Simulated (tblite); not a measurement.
Problem. What does the GFN2-xTB structure of `O=[N+]([O-])c1ccccc1Cl` look like in three dimensions?

Solution. 
```
atom  x, y, z in Å
O1     3.0158    0.2587   -0.5422
N2     2.2257   -0.5637   -0.1430
O3     2.5076   -1.6996    0.1732
C4     0.8320   -0.1922   -0.0491
C5    -0.1041   -1.2195   -0.1389
C6    -1.4536   -0.9426   -0.0802
C7    -1.8753    0.3694    0.0847
C8    -0.9532    1.3927    0.1957
C9     0.4107    1.1283    0.1244
Cl10   1.5151    2.4327    0.3019
H11    0.2590   -2.2290   -0.2610
H12   -2.1727   -1.7419   -0.1604
H13   -2.9292    0.5961    0.1326
H14   -1.2783    2.4103    0.3402
```

Any rigid rotation of these coordinates is as good. Atoms count from 1 in this order. N2 (nitro nitrogen) is planar (angles 124.9°, 118.5° and 116.6°, sum 360.0°, 0.01 Å off the plane of its three neighbours). Of the pairs four or more bonds apart, O1···Cl10 is among the closest relative to their van der Waals radii: 2.77 Å, 85 % of the sum of Bondi's values. The 6-membered ring C4–C5–C6–C7–C8–C9 has internal angles of 118.8° to 120.6° (sum 720°, against 720° for a flat polygon); it is planar, 0.00 Å rms from its mean plane, widest ring torsion 1°.

Bonds between heavy atoms (Å): O1=N2 1.208, N2–O3 1.212, N2–C4 1.445, C4–C5 1.393, C5–C6 1.379, C6–C7 1.388, C7–C8 1.382, C8–C9 1.391, C9–Cl10 1.718, C4–C9 1.397.

Computed geometry: GFN2-xTB, gas phase.

Point group: C1 (no symmetry element, even within 0.4 Å). Its GFN2-xTB frequencies are all real (lowest 50 cm⁻¹).

Hardware: one thread, x86-64 server, on a shared host. That covers the optimisation of the geometry.
